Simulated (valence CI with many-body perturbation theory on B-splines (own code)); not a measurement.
The numbers below are computed, except where a source is named.
**From CI to CI+MBPT in Sg XCI**

Level of theory: relativistic CI+MBPT: six valence electrons over a frozen Dirac-Fock core [Ne], radial functions for each j: 9 s, 9 p, 8 d, 6 f, 3 g, 1 h, with the one-electron correlation potential Σ1 (screened to all orders), the two-electron term Σ2, the three-electron term Σ3, Breit, model QED; selected single and double excitations, second order for the rest, scaled by the run's own slope (own B-spline code, finite nucleus).

The last digits are not significant, and no measured levels were compared; by estimate large intervals hold to a few tenths of a per cent, small ones and those within an open d or f shell to about a per cent. Among the levels kept, up to 1500 cm⁻¹ of a level comes from second order outside the variational space, and about a tenth of that is noise between levels of different J, which matters for small intervals.

Each rung adds one term. CI alone is the Dirac-Coulomb CI over the frozen core; QED comes last and gives the full result, which names the levels. Energies are above (3s^2 3p1/2^2 3p3/2^2) J=2 on the same rung, in × 10³ cm⁻¹.

Levels are named by their leading jj configuration (3d3/2^4 stands for four electrons in 3d with j = 3/2), which in mixed levels can hold well under half, so a name can repeat and another be missing.

```
                         Level  CI alone
    (3s^2 3p1/2^2 3p3/2^2) J=0    242.44
(3s^2 3p1/2^2 3p3/2 3d3/2) J=2    3089.6
(3s^2 3p1/2^2 3p3/2 3d3/2) J=3    3215.3
(3s^2 3p1/2^2 3p3/2 3d3/2) J=1    3206.0
(3s^2 3p1/2^2 3p3/2 3d3/2) J=0    3194.1
    (3s^2 3p1/2^2 3d3/2^2) J=2    6313.0
(3s^2 3p1/2^2 3p3/2 3d5/2) J=4    6576.8
    (3s^2 3p1/2^2 3d3/2^2) J=0    6623.7
(3s^2 3p1/2^2 3p3/2 3d5/2) J=2    6690.9
(3s^2 3p1/2^2 3p3/2 3d5/2) J=3    6914.4
(3s^2 3p1/2^2 3p3/2 3d5/2) J=1    7050.2
(3s^2 3p1/2^2 3d3/2 3d5/2) J=3    9875.7
(3s^2 3p1/2^2 3d3/2 3d5/2) J=2     10009
(3s^2 3p1/2^2 3d3/2 3d5/2) J=4     10078
(3s^2 3p1/2^2 3d3/2 3d5/2) J=1     10068
    (3s^2 3p1/2^2 3d5/2^2) J=4     13546
```

What do these energies become with core correlation, Breit and QED?

(3s^2 3p1/2^2 3p3/2^2) J=0 257.13 (+14.69); (3s^2 3p1/2^2 3p3/2 3d3/2) J=2 3041.0 (-48.55); (3s^2 3p1/2^2 3p3/2 3d3/2) J=3 3153.0 (-62.30); (3s^2 3p1/2^2 3p3/2 3d3/2) J=1 3160.5 (-45.47); (3s^2 3p1/2^2 3p3/2 3d3/2) J=0 3166.1 (-27.99); (3s^2 3p1/2^2 3d3/2^2) J=2 6216.5 (-96.45); (3s^2 3p1/2^2 3p3/2 3d5/2) J=4 6461.4 (-115.35); (3s^2 3p1/2^2 3d3/2^2) J=0 6556.0 (-67.74); (3s^2 3p1/2^2 3p3/2 3d5/2) J=2 6584.7 (-106.20); (3s^2 3p1/2^2 3p3/2 3d5/2) J=3 6798.3 (-116.15); (3s^2 3p1/2^2 3p3/2 3d5/2) J=1 6955.2 (-94.93); (3s^2 3p1/2^2 3d3/2 3d5/2) J=3 9716.5 (-159.19); (3s^2 3p1/2^2 3d3/2 3d5/2) J=2 9854.2 (-154.75); (3s^2 3p1/2^2 3d3/2 3d5/2) J=4 9895.4 (-182.57); (3s^2 3p1/2^2 3d3/2 3d5/2) J=1 9936.9 (-130.72); (3s^2 3p1/2^2 3d5/2^2) J=4 13319 (-226.99).

How does the ionisation energy move along the ladder, and which term matters most?

CI alone 14022, + Σ1 14023, + Σ2 14023, + Σ3 14022, + Breit 14006, + QED 14002 eV. The largest step is Breit, -16 eV. NIST lists 14000 ± 300 eV (theoretical).

Timing: the run behind this needed 7.2 min (wall time) on one thread of Intel Xeon at 2.3 GHz. The host was shared with other jobs, which can slow a run.
